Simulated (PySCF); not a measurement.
Distances in Å between the heavy atoms of a computed structure (PBE0-D3(BJ)/def2-SVP; lower triangle, same order across):
```
F1    0.00
Si2   1.62  0.00
Cl3   2.95  2.06  0.00
C4    2.96  1.87  3.37  0.00
C5    3.55  2.37  4.01  1.56  0.00
C6    2.96  1.87  3.37  2.46  1.56  0.00
```

Hydrogens: 2 on C4, 2 on C5, 2 on C6.

Charge 0, singlet.

(1) Read off the bonds between heavy atoms and their formal orders.

(2) Which species is it?

(3) Which rings does it hold?

(4) Classify the heavy atoms.

## Answers

(1) F1–Si2 (single); Si2–Cl3 (single); Si2–C4 (single); C4–C5 (single); C5–C6 (single); Si2–C6 (single).

(2) `F[Si]1(Cl)CCC1`, C3H6ClFSi.

(3) Si2–C4–C5–C6 (4 members, 0.01 Å rms from planarity).

(4) F1: silicon-bound fluorine; Si2: fluorine-bound silicon; Cl3: silicon-bound chlorine; C4/C6: sp3 carbon bound to silicon; C5: four-membered-ring carbon.

Time and hardware: the PBE0-D3(BJ)/def2-SVP geometry optimisation behind this (12 atoms in its input) took 62 s of wall time on one thread of Arm Neoverse V1, with a peak memory of 0.48 GiB. The host was shared, so the time is rough.
